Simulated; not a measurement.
Values are calculated unless marked as measured or tabulated.
Species: Lu. Configuration: [Kr] 4d10 4f14 5s2 5p5.75 5d1 6s2 7s0.25 (fractional occupations, a model configuration).

Level of theory: Dirac Kohn-Sham, LDA (Slater exchange, Perdew-Zunger correlation), spin-unpolarised, spherical densities, point nucleus; open shells fill j = l - 1/2 first (a radial shooting solver on a logarithmic mesh with Libxc functionals).

Energy parts (hartree):
| part | energy |
|---|---|
| total | -14571.9737 |
| kinetic | 16243.0816 |
| electron-nucleus | -36245.2276 |
| Hartree | 5723.2966 |
| exchange-correlation | -293.1243 |

Orbitals (lengths in bohr, moments of r in powers of bohr):
1s1/2: occ. 2; eigenvalue (hartree) -2319.313; <r^4> 7.085e-07; small-component weight 7.11e-02
2s1/2: occ. 2; eigenvalue (hartree) -394.6603; <r^4> 0.0001078; small-component weight 1.60e-02
2p1/2: occ. 2; eigenvalue (hartree) -376.7954; <r^4> 0.00006540; small-component weight 1.61e-02
2p3/2: occ. 4; eigenvalue (hartree) -335.7695; <r^4> 0.00009211; small-component weight 1.46e-02
3s1/2: occ. 2; eigenvalue (hartree) -89.46867; <r^4> 0.004038; small-component weight 5.21e-03
3p1/2: occ. 2; eigenvalue (hartree) -81.55405; <r^4> 0.003589; small-component weight 5.15e-03
3p3/2: occ. 4; eigenvalue (hartree) -72.80604; <r^4> 0.004629; small-component weight 4.74e-03
3d3/2: occ. 4; eigenvalue (hartree) -59.33356; <r^4> 0.003192; small-component weight 4.63e-03
3d5/2: occ. 6; eigenvalue (hartree) -57.42207; <r^4> 0.003451; small-component weight 4.52e-03
4s1/2: occ. 2; eigenvalue (hartree) -17.84420; <r^4> 0.09739; small-component weight 1.70e-03
4p1/2: occ. 2; eigenvalue (hartree) -14.62328; <r^4> 0.1080; small-component weight 1.61e-03
4p3/2: occ. 4; eigenvalue (hartree) -12.62487; <r^4> 0.1402; small-component weight 1.45e-03
4d3/2: occ. 4; eigenvalue (hartree) -7.32179; <r^4> 0.1893; small-component weight 1.26e-03
4d5/2: occ. 6; eigenvalue (hartree) -6.95699; <r^4> 0.2062; small-component weight 1.22e-03
4f5/2: occ. 6; eigenvalue (hartree) -0.46269; <r^4> 1.385; small-component weight 7.78e-04
4f7/2: occ. 8; eigenvalue (hartree) -0.40652; <r^4> 1.584; small-component weight 7.57e-04
5s1/2: occ. 2; eigenvalue (hartree) -2.31408; <r^4> 3.564; small-component weight 3.49e-04
5p1/2: occ. 2; eigenvalue (hartree) -1.41865; <r^4> 6.063; small-component weight 2.77e-04
5p3/2: occ. 3.75; eigenvalue (hartree) -1.16137; <r^4> 8.577; small-component weight 2.35e-04
5d3/2: occ. 1; eigenvalue (hartree) -0.12415; <r^4> 154.8; small-component weight 7.62e-05
5d5/2: occ. 0; eigenvalue (hartree) -0.11042; <r^4> 191.8; small-component weight 6.93e-05
6s1/2: occ. 2; eigenvalue (hartree) -0.21023; <r^4> 308.2; small-component weight 3.88e-05
6p1/2: occ. 0; eigenvalue (hartree) -0.08512; <r^4> 1222; small-component weight 2.05e-05
6p3/2: occ. 0; eigenvalue (hartree) -0.07035; <r^4> 1849; small-component weight 1.71e-05
6d3/2: occ. 0; eigenvalue (hartree) -0.00467; <r^4> 165300; small-component weight 1.45e-06
6d5/2: occ. 0; eigenvalue (hartree) -0.00449; <r^4> 173300; small-component weight 1.48e-06
7s1/2: occ. 0.25; eigenvalue (hartree) -0.02555; <r^4> 33630; small-component weight 3.51e-06

The highest occupied level is 7s1/2 at -0.695 eV. The configuration is held as typed, so some empty levels lie below it. Summed over all electrons, <r^2> = 105.5 bohr^2, which gives a Langevin (diamagnetic) susceptibility term of -83.5 x 10^-6 cm^3/mol.

Timing: the run behind this took 0.27 s (wall time) on one thread (processor not recorded).
